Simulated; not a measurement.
Ar3+, 15 electrons, occupied as [He] 2s2 2p5 3s2 3p3 4p1 (not the ground configuration).

All-electron calculation, scalar-relativistic Kohn-Sham, exchange-only LDA, spin-polarised, spherical densities, point nucleus; open shells are filled with parallel spins first. Program: a radial shooting solver on a logarithmic mesh with Libxc functionals.

Energy parts (hartree):
total: -513.43345
kinetic: 516.76543
electron-nucleus: -1191.99977
Hartree: 187.25372
exchange: -25.45283

Orbitals (lengths in bohr, moments of r in powers of bohr; <r^-3> diverges for s and p1/2):
\begin{tabular}{lrrrr}
orbital & occ. & eigenvalue (hartree) & <r^-3> & <r> \\ \hline
1s up & 1 & -118.0866 & - & 0.08593 \\
1s down & 1 & -117.9371 & - & 0.08586 \\
2s up & 1 & -13.97048 & - & 0.4064 \\
2s down & 1 & -13.75509 & - & 0.4071 \\
2p up & 3 & -11.66297 & 134.6 & 0.3648 \\
2p down & 2 & -11.41363 & 133.6 & 0.3661 \\
3s up & 1 & -2.86683 & - & 1.209 \\
3s down & 1 & -2.62709 & - & 1.223 \\
3p up & 3 & -2.27184 & 17.83 & 1.272 \\
3p down & 0 & -2.03754 & 17.29 & 1.295 \\
3d up & 0 & -1.38853 & 1.566 & 1.396 \\
3d down & 0 & -1.17628 & 1.494 & 1.441 \\
4s up & 0 & -0.95188 & - & 2.890 \\
4s down & 0 & -0.80370 & - & 2.978 \\
4p up & 1 & -0.78911 & 3.618 & 3.171 \\
4p down & 0 & -0.64766 & 3.366 & 3.338 \\
\end{tabular}

The highest occupied level is 4p up at -21.473 eV. The configuration is held as typed, so some empty levels lie below it. The density falls to 0.001 e/bohr^3 at r = 4.15 bohr.

Run time: the calculation behind this took 0.13 s of wall time on one thread (processor not recorded).
